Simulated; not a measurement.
All-electron atom: the indium ion In4+ in [Kr] 4d9. Calculated with a radial shooting solver on a logarithmic mesh with Libxc functionals: scalar-relativistic Kohn-Sham, LDA (Slater exchange, Perdew-Zunger correlation), spin-polarised, spherical densities, point nucleus; open shells are filled with parallel spins first (spin-orbit coupling, left out, can overturn this in heavy ions).

Unscreened Slater integrals over Kohn-Sham orbitals (cm^-1). They are taken over the spin-up orbitals.

integral    value
F0(4d,4d)  178860
F2(4d,4d)   90162
F4(4d,4d)   59455
F0(4d,4p)  195000
F2(4d,4p)   97955
G1(4d,4p)  124260
G3(4d,4p)   76450
F0(4d,4s)  200880
G2(4d,4s)   93172
F0(4p,4p)  216420
F2(4p,4p)  113430
F0(4p,4s)  224550
G1(4p,4s)  152500
F0(4s,4s)  233800

Derived for the open shells (J is the average intra-shell exchange parameter used in DFT+U). 4d: Racah B = F2/49 - 5 F4/441 = 1166 cm^-1, C = 35 F4/441 = 4719 cm^-1, C/B = 4.05, F4/F2 = 0.659, J = (F2 + F4)/14 = 10690 cm^-1.

The calculation behind this took 0.25 s on one thread (processor not recorded).
